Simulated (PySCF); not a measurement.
## Dipole response of Po⁺ (polonium, charge +1)

[Xe] 4f14 5d10 6s2 6p3, high-spin 4S determinant. Computed with PySCF 2.14 in aug-cc-pwCVTZ-DK3, with scalar relativity by spin-free X2C-1e. Coupled (time-dependent) response in atomic units; α is the mean over directions.

| method | mean α (bohr³) | C₆ (like pair) | S(−4) |
| --- | --- | --- | --- |
| PBE | 25.95 | 252.1 | 144.2 |

S(−4) is the Cauchy moment in α(ω) = α(0) + S(−4) ω² + …

α(iu) at PBE:

```
u (hartree)  α(iu) (bohr³)
          0          25.95
     0.0500          25.59
      0.100          24.60
      0.200          21.45
      0.300          17.93
      0.500          12.35
      0.750          8.251
       1.00          5.982
       1.50          3.708
       2.00          2.600
       3.00          1.520
       5.00         0.7088
```

For an ion, C₆ is the dispersion term alone; charge-induced terms of lower order in 1/R come first.

Spin-orbit coupling, which splits the p, d and f shells strongly at this Z, is absent. Spin-orbit coupling is strong in this species (close to jj coupling), so the high-spin LS determinant is a model state, not a physical level.
